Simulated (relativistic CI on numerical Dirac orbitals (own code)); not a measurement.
## Calculated levels, Pu⁶⁷⁺

Method of calculation: Dirac-Coulomb-Breit CI, separate exchange-only KLI orbitals for each configuration, QED by a radiative potential, unscaled Slater integrals (own radial code, finite nucleus).

CI space (outside the closed core [Ne]): 3s²3p⁶3d⁹, 3s²3p⁵3d¹⁰, 3s3p⁶3d¹⁰, 3s²3p⁶3d⁸4s, 3s²3p⁶3d⁸4p, 3s²3p⁴3d¹⁰4s, 3s²3p⁶3d⁸4d, 3s²3p⁵3d⁹4s, 3s²3p⁴3d¹⁰4p, 3s²3p⁶3d⁸4f, 3s²3p⁴3d¹⁰4d, 3s²3p⁵3d⁹4p, 3s²3p⁶3d⁷4s², 3s3p⁵3d¹⁰4s, 3s²3p⁵3d⁹4d, 3s²3p⁶3d⁷4s4p, 3s3p⁵3d¹⁰4p, 3s3p⁶3d⁹4s, 3s²3p⁵3d⁹4f, 3s²3p⁶3d⁸5s, 3s²3p⁶3d⁷4s4d, 3s²3p⁶3d⁷4p², 3s3p⁵3d¹⁰4d, 3s²3p⁵3d⁸4s², 3s²3p⁶3d⁸5p, 3p⁶3d¹⁰4s, 3s²3p⁶3d⁷4p4d, 3s3p⁶3d⁹4p, 3s²3p⁶3d⁸5d, 3s²3p⁵3d⁸4s4p, 3s²3p⁶3d⁸5f, 3p⁶3d¹⁰4p, 3s²3p⁶3d⁸5g, 3s²3p⁶3d⁷4d², 3s3p⁶3d⁹4d, 3s²3p⁵3d⁸4s4d. Levels of other configurations are missing.

```
No.  Configuration  Term     J  E (10³ cm⁻¹)   %  Next component (%)         jj configuration (%)
 41      3d⁸(1D)4p   ²P°   1/2       27607.5  60              25 ²S°           3d5/2^4 4p3/2 (99)
 42      3d⁸(3P)4p   ²P°   3/2       27617.6  52              27 ²D°           3d5/2^4 4p3/2 (99)
 43      3d⁸(1S)4p   ²P°   3/2       27829.9  55              15 ²D°           3d5/2^4 4p3/2 (99)
 44      3d⁸(3F)4p   ⁴G°   5/2       27873.3  47              38 ²F°  3d3/2^2 3d5/2^6 4p1/2 (100)
 45      3d⁸(3F)4p   ²D°   3/2       27928.0  41              30 ⁴F°  3d3/2^2 3d5/2^6 4p1/2 (100)
 46      3d⁸(1S)4p   ²P°   1/2       28166.6  56              32 ⁴D°  3d3/2^2 3d5/2^6 4p1/2 (100)
 47    3s²3p⁵3d⁹4s   ⁴F°   9/2       28996.8  96   2 3s²3p⁶3d⁸4p ⁴G°      3p3/2^3 3d5/2^5 4s (96)
 48    3s²3p⁵3d⁹4s   ²F°   7/2       29049.9  70              25 ⁴F°      3p3/2^3 3d5/2^5 4s (95)
 49      3d⁸(3F)4d    ⁴P   5/2       29102.7  38               28 ⁴D           3d5/2^4 4d3/2 (98)
 50    3s²3p⁵3d⁹4s   ²D°   3/2       29123.8  31              19 ²P°      3p3/2^3 3d5/2^5 4s (60)
 51    3s²3p⁵3d⁹4s   ²D°   5/2       29124.7  39              33 ⁴P°      3p3/2^3 3d5/2^5 4s (81)
 52      3d⁸(3F)4d    ⁴F   7/2       29141.3  30               30 ⁴D           3d5/2^4 4d3/2 (98)
 53      3d⁸(3F)4d    ²H  11/2       29151.5  46               29 ⁴H          3d5/2^4 4d3/2 (100)
 54      3d⁸(3F)4p   ⁴G°   9/2       29158.6  66              24 ²G°   3d3/2^3 3d5/2^5 4p3/2 (97)
 55      3d⁸(3F)4p   ⁴D°   5/2       29163.5  41              26 ²F°   3d3/2^3 3d5/2^5 4p3/2 (86)
 56      3d⁸(3F)4p   ⁴F°   7/2       29169.8  53              16 ²G°   3d3/2^3 3d5/2^5 4p3/2 (93)
 57      3d⁸(3F)4d    ⁴G   9/2       29178.0  31               31 ²G           3d5/2^4 4d3/2 (99)
 58      3d⁸(3F)4p   ⁴D°   3/2       29207.9  30              25 ²D°   3d3/2^3 3d5/2^5 4p3/2 (60)
 59      3d⁸(1D)4d    ²D   3/2       29224.7  46               23 ⁴D           3d5/2^4 4d3/2 (97)
 60      3d⁸(1D)4d    ²F   5/2       29236.7  40               20 ²D           3d5/2^4 4d3/2 (98)
 61      3d⁸(3P)4p   ⁴D°   7/2       29252.5  37              25 ²G°   3d3/2^3 3d5/2^5 4p3/2 (85)
 62      3d⁸(3P)4p   ⁴P°   5/2       29252.9  39              24 ²D°   3d3/2^3 3d5/2^5 4p3/2 (94)
 63      3d⁸(3P)4p   ²P°   3/2       29280.2  35              31 ²D°   3d3/2^3 3d5/2^5 4p3/2 (98)
 64      3d⁸(1D)4d    ²G   7/2       29280.6  42               28 ²F          3d5/2^4 4d3/2 (100)
 65      3d⁸(1D)4p   ²P°   1/2       29283.7  33              29 ⁴D°   3d3/2^3 3d5/2^5 4p3/2 (94)
 66      3d⁸(1G)4p   ²F°   5/2       29288.3  65              13 ²D°   3d3/2^3 3d5/2^5 4p3/2 (81)
 67      3d⁸(1G)4p   ²H°  11/2       29289.2  83              17 ⁴G°  3d3/2^3 3d5/2^5 4p3/2 (100)
 68      3d⁸(1D)4d    ²P   1/2       29290.8  35               35 ⁴P           3d5/2^4 4d3/2 (99)
 69    3s²3p⁵3d⁹4s   ⁴D°   7/2       29320.0  39  19 3s²3p⁶3d⁸4p ²G°      3p3/2^3 3d5/2^5 4s (55)
 70      3d⁸(3P)4p   ²P°   1/2       29334.9  48              24 ⁴P°   3d3/2^3 3d5/2^5 4p3/2 (97)
 71      3d⁸(3P)4p   ⁴D°   5/2       29351.5  56              26 ²D°   3d3/2^3 3d5/2^5 4p3/2 (95)
 72      3d⁸(3P)4p   ²D°   3/2       29355.3  32              32 ⁴S°   3d3/2^3 3d5/2^5 4p3/2 (85)
 73      3d⁸(1G)4p   ²G°   7/2       29357.7  30              29 ²F°   3d3/2^3 3d5/2^5 4p3/2 (72)
 74      3d⁸(1G)4p   ²G°   9/2       29368.2  67              21 ²H°   3d3/2^3 3d5/2^5 4p3/2 (99)
 75    3s²3p⁵3d⁹4s   ²D°   5/2       29379.2  44  18 3s²3p⁶3d⁸4p ²F°      3p3/2^3 3d5/2^5 4s (74)
 76    3s²3p⁵3d⁹4s   ²P°   1/2       29460.6  72              12 ⁴P°      3p3/2^3 3d5/2^5 4s (92)
 77    3s²3p⁵3d⁹4s   ²P°   3/2       29468.6  54              23 ⁴P°      3p3/2^3 3d5/2^5 4s (84)
 78      3d⁸(1S)4d    ²D   3/2       29500.2  59               22 ⁴F           3d5/2^4 4d3/2 (98)
 79      3d⁸(3F)4d    ⁴H  13/2       29754.9  83               17 ²I          3d5/2^4 4d5/2 (100)
 80      3d⁸(3F)4d    ²P   3/2       29763.5  54               24 ²D           3d5/2^4 4d5/2 (99)
 81      3d⁸(3F)4d    ²F   7/2       29767.7  53               30 ⁴D           3d5/2^4 4d5/2 (99)
 82      3d⁸(3F)4d    ⁴G  11/2       29787.8  66               31 ²H          3d5/2^4 4d5/2 (100)
 83      3d⁸(3F)4d    ⁴F   9/2       29818.5  47               46 ²G          3d5/2^4 4d5/2 (100)
 84      3d⁸(3F)4d    ²D   5/2       29846.1  52               20 ²F           3d5/2^4 4d5/2 (99)
 85      3d⁸(1D)4d    ²F   7/2       29878.7  53               29 ⁴D          3d5/2^4 4d5/2 (100)
```

Energies count from the lowest computed level; ° marks odd parity. Percentages are summed over parent terms; the parents shown are those of the largest component, closed shells are left out there. Filled j subshells are mostly left out of the jj labels.

The mean weight of the leading LS term, summed over parents, in these 45 levels is 50 %, and that of the leading jj configuration (from the same eigenvectors) 92 %, so the LS labels are nominal.

At this charge energies of transitions that change n are usually good to better than 1 %, and those within a shell (Δn = 0) to a few per cent.

LS names give the leading component of a level, which can be under half, so a name can repeat, a term be missing and a line seem to break the LS rules.

Run time: the run behind this took 7 s of wall time on one thread (processor not recorded).
